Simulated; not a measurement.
Input file for CH6BClOSi, SMILES `CB(Cl)O[SiH3]`:

```yaml
crystal:
  periodic: [false, false, false]
  atoms:
    - {symbol: C, position_ang: [-0.740055, -0.988051, 1.672791]}
    - {symbol: B, position_ang: [0.029100, -0.554518, 0.390234]}
    - {symbol: Cl, position_ang: [1.265031, -1.653994, -0.295420]}
    - {symbol: O, position_ang: [-0.190365, 0.615426, -0.232517]}
    - {symbol: Si, position_ang: [0.484189, 1.305500, -1.588893]}
    - {symbol: H, position_ang: [-0.039195, -1.171586, 2.492827]}
    - {symbol: H, position_ang: [-1.466396, -0.238765, 1.989665]}
    - {symbol: H, position_ang: [-1.258686, -1.936615, 1.504357]}
    - {symbol: H, position_ang: [-0.192805, 2.612174, -1.750888]}
    - {symbol: H, position_ang: [1.939151, 1.503717, -1.388656]}
    - {symbol: H, position_ang: [0.235432, 0.449613, -2.772900]}
basis:
  gaussian: {orbitals: def2-TZVPP}
correlation: {method: ccsd_t}
output: {orbitals: {seedname: orbitals}}
```

```sh
$ dft run in.yaml --threads 4 --pin off --events-out ev --progress --plain
```

The program prints (abridged):

```
Functional definition: HF
1530 factors; integrals over basis functions are off by at most 9.8e-4 eV
mean field evaluation 1: about -24202.5698 eV, gradient 4.1e1 eV
mean field evaluation 2: about -24202.8106 eV, gradient 4.1e1 eV
mean field evaluation 4: about -24206.5871 eV, gradient 4.6e0 eV
mean field evaluation 8: about -24206.6575 eV, gradient 2.3e-1 eV
mean field -24206.65778598 eV, -889.5782657730 hartree, gradient 5.9e-6 eV, S^2 0.000000; 0 other end points of the search recorded, 0 dependent functions left out
13 core orbitals not correlated: weight in the atoms' cores, before any rotation towards them, 1.000 or more for the frozen orbitals, at most 0.000 for the correlated occupied ones
reference -24206.65778598 eV, -889.5782657730 hartree; 15, 15 occupied and 233, 233 virtual orbitals, 1530 factors
second order -22.33489941 eV of doubles, -0.00000000 eV of singles
cycle   1  -23.13043799 eV  change   -8.0e-1 eV  update   1.0e-1
cycle   2  -23.68648028 eV  change   -5.6e-1 eV  update   3.0e-2
cycle   3  -23.80705821 eV  change   -1.2e-1 eV  update   1.5e-2
cycle   4  -23.79543339 eV  change    1.2e-2 eV  update   3.6e-3
cycle   5  -23.79404687 eV  change    1.4e-3 eV  update   1.6e-3
cycle   6  -23.79443937 eV  change   -3.9e-4 eV  update   4.7e-4
cycle   7  -23.79420585 eV  change    2.3e-4 eV  update   1.6e-4
cycle   8  -23.79422796 eV  change   -2.2e-5 eV  update   4.6e-5
cycle   9  -23.79424600 eV  change   -1.8e-5 eV  update   1.4e-5
perturbative correction -0.91508327 eV, -0.0336286898 hartree
Total energy: -24231.36711525 eV, -890.4863168749 hartree
```

Run time 2.9 min (4 threads of a server CPU on a shared host); peak host memory 6 GiB.

Correlation energy per correlated electron: -0.824 eV. T1 diagnostic: 0.0116.
